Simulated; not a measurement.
Input (RI-MP2/cc-pVTZ):
A basis named .json is the Basis Set Exchange file of that set.

Input:
```yaml
crystal:
  periodic: [false, false, false]
  atoms:
    - {symbol: C, position_ang: [2.32392547, -0.13072028, 0.28627980]}
    - {symbol: C, position_ang: [0.98496526, -0.32276563, 0.21932476]}
    - {symbol: C, position_ang: [0.06429421, 0.65095086, -0.23198067]}
    - {symbol: C, position_ang: [-1.33674077, 0.49584399, -0.31884094]}
    - {symbol: C, position_ang: [-2.06812010, -0.60432030, 0.00935337]}
    - {symbol: H, position_ang: [2.99016038, -0.90565843, 0.63863426]}
    - {symbol: H, position_ang: [2.77196921, 0.80948181, -0.01235026]}
    - {symbol: H, position_ang: [0.59193334, -1.28493173, 0.53164738]}
    - {symbol: H, position_ang: [0.47594588, 1.60623471, -0.53987106]}
    - {symbol: H, position_ang: [-1.88135917, 1.35824258, -0.69077543]}
    - {symbol: H, position_ang: [-3.14333062, -0.60644307, -0.10015546]}
    - {symbol: H, position_ang: [-1.61526338, -1.51085775, 0.38805268]}
basis:
  gaussian:
    orbitals: cc-pVTZ
    fitting: {mean_field: def2-universal-jkfit, correlation: cc-pVTZ-RIFIT.json}
magnetization: {spin_polarized: true, initial_magnetization: 1}
correlation: {method: mp2, electrons: outside_noble_gas}
```

Output:

```
Functional definition: HF
integrals: 0.28 GiB planned
501 factors; integrals over basis functions are off by at most 9.3e-1 eV
615 factors; integrals over basis functions are off by at most 6.9e-1 eV
mean field: 0.86 GiB planned
mean field evaluation 1: about -5259.5615 eV, gradient 2.3e1 eV
mean field evaluation 2: about -5262.7147 eV, gradient 8.0e0 eV
mean field evaluation 4: about -5263.3911 eV, gradient 2.0e0 eV
mean field evaluation 8: about -5263.6130 eV, gradient 1.9e-1 eV
mean field -5263.61452927 eV, -193.4342661445 hartree, gradient 3.4e-6 eV, S^2 1.173406; 0 other end points of the search recorded, 0 dependent functions left out
5 core orbitals not correlated
reference -5263.61452927 eV, -193.4342661445 hartree; 14, 13 occupied and 229, 230 virtual orbitals, 615 factors
second order -20.59283386 eV of doubles, -0.00000000 eV of singles
Total energy: -5284.20736313 eV, -194.1910388306 hartree
```

It need not be the lowest isomer of its formula.

The determinant is spin-contaminated: <S^2> is 1.17 against 0.75 for a pure state.
